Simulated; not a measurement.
The same path of Cl$_{4}$FHHf (7 atoms, charge 0, multiplicity 1) was run twice with different band settings. Lost on the way: Hf1–Cl2, F6–H7. Made: Cl2–H7.

The calculation used RKS B3LYP-D4/def2-SVP.

Relaxed end points:

```xyz
7
Properties=species:S:1:pos:R:3
Hf -0.089 0.000 0.040
Cl 0.202 0.000 2.433
Cl 2.160 0.000 -0.595
Cl -0.863 1.979 -0.958
Cl -0.863 -1.979 -0.958
F -2.277 0.000 1.067
H -2.010 0.000 1.976
```

```xyz
7
Properties=species:S:1:pos:R:3
Hf -0.528 0.000 -0.633
Cl -0.133 0.000 3.658
Cl 1.710 0.000 0.041
Cl -0.970 1.915 -1.905
Cl -0.970 -1.916 -1.905
F -1.695 0.000 0.882
H -1.154 0.000 2.864
```

Common settings: movable images 5; climbing image yes; optimiser quadratic models (default); start path through a guess of the saddle point; force threshold 0.03 eV/Å; iteration limit 60; end points relaxed.

| run | spring |
| --- | --- |
| 1 | 5.0 eV/Å² |
| 2 | 20.0 eV/Å² |

What does each run give, and how far can it be trusted?

Run 1: converged after 13 iterations, highest image 0.342 eV above the first end. A vibrational analysis at the climbing image gives one clearly imaginary mode, 433i cm⁻¹, and a faint second one (16i cm⁻¹) that may be numerical noise or a soft torsion: probably a first-order saddle point.
Run 2: converged after 15 iterations, highest image 0.342 eV above the first end. Another band between the same ends (5 images) ends at a top of the same energy, where a vibrational analysis finds 1 clearly imaginary mode.
The orbitals stay closed-shell, which can raise the energy where a bond breaks towards radicals; this wasn't checked here.

Wall-clock times: B3LYP-D4/def2-SVP relaxation (2 runs, 7 atoms), 21 to 28 s each; B3LYP-D4/def2-SVP vibrational analysis, 74 s; B3LYP-D4/def2-SVP path search (2 runs, 7 atoms), 3 to 3.4 min each. They ran on 4 threads of Arm Neoverse V2. Launch command: `dft run input.yaml --threads 4 --pin off --max-ram 5120MiB --backend cpu --events-out ev --progress --plain --runs-dir out`. Each time covers all that its run computed. The hosts were shared, so the times are rough. The program was a development build.
